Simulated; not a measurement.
Program: an electronic-structure code. Geometries: PBE0-D4/def2-TZVP. ΔE: electronic, gas phase. CBS: MP2 limit from def2 TZ/QZ plus the TZ coupled-cluster correction, frozen cores. This one scheme is used for every species. Functionals use def2-TZVPP. HSE06 is defined as in plane-wave codes. Each species was taken in one conformer, which may not be the lowest.

`BC[SiH3]` + `OC(F)F` → `BCOC(F)F` + SiH₄  (substitution at a C–Si bond)

`BC[SiH3]`:

Z-matrix (Å, degrees):
```
C
Si 1 1.896
B 1 1.532 2 106.4
H 1 1.094 2 104.2 3 -121.9
H 1 1.094 2 104.4 3 122.1
H 2 1.486 1 111.0 3 -59.0
H 2 1.486 1 110.8 3 62.0
H 2 1.486 1 108.7 3 -178.5
H 3 1.198 1 120.6 2 88.6
H 3 1.198 1 120.7 2 -87.3
```

`OC(F)F`:

```xyz
6

O    -0.457    0.614    0.775
C     0.225   -0.254    0.004
F     1.003    0.391   -0.899
F    -0.612   -1.033   -0.724
H    -1.008    1.168    0.208
H     0.850   -0.886    0.636
```

`BCOC(F)F`:

Z-matrix (Å, degrees):
```
C
O 1 1.429
B 1 1.551 2 118.2
H 1 1.099 2 105.1 3 -118.1
H 1 1.100 2 110.4 3 130.4
C 2 1.347 1 114.1 3 -67.9
H 3 1.195 1 122.8 2 0.3
H 3 1.195 1 117.3 2 -177.9
F 6 1.363 2 111.0 1 -71.9
F 6 1.337 2 107.7 1 171.0
H 6 1.098 2 113.9 1 49.2
```

SiH₄:

```xyz
5

Si    0.000    0.000    0.000
H     0.590   -0.872    1.047
H     0.570   -0.360   -1.323
H     0.313    1.419    0.304
H    -1.473   -0.187   -0.028
```

| level | ΔE (kJ/mol) |
| --- | --- |
| revPBE-D4 | 112.1 |
| HSE06-D4 | 115.5 |
| ωB97X-V | 105.5 |
| PBE-QIDH | 118.4 |

(1) What does CCSD(T)/CBS give? (An estimate is asked.)

Largest T1 diagnostic among the species: 0.012.

Answers

(1) The calculation gave: +115.0 kJ/mol. The listed levels differ from it by -2.9, 0.5, -9.5, 3.4 kJ/mol.

Leaving LDA and LC-ωPBE aside and taking each functional with its dispersion term where it has one, the values, not all of them listed here, spread over 14.6 kJ/mol, from CAM-B3LYP-D4 to PBE-QIDH. LDA lies −3.6 kJ/mol from PBE without D4. In def2-TZVPP, CCSD(T) changes the Hartree–Fock value by +12.4 kJ/mol (the triples alone add +1.1 kJ/mol) and MP2 changes it by +21.5 kJ/mol. At CCSD(T), def2-SVP lies −15.6 kJ/mol from the extrapolated value and def2-TZVPP −3.2 kJ/mol.

CCSD(T)/CBS has its own doubt, a few kJ/mol and more with outer-core shells, so smaller differences from it don't rank the levels.

Wall-clock times of runs on species here (5 to 11 atoms): revPBE-D4/def2-TZVPP single point (4 runs), 1 to 2.2 s each; CCSD(T)/def2-SVP single point (4 runs), 0.15 to 7.5 s each; PBE0-D4/def2-TZVPP single point (4 runs), 0.45 to 2.6 s each; B3LYP-D4/def2-TZVPP single point (4 runs), 0.65 to 4.1 s each; PBE0-D4/def2-TZVP relaxation (4 runs), 2 to 26 s each; PBE0-D4/def2-TZVP vibrational analysis (4 runs), 9 s to 2.1 min each. They ran on 2 to 4 threads of Arm Neoverse V1 or Arm Neoverse V2 (where recorded). Some hosts were shared, and the program was a development build.
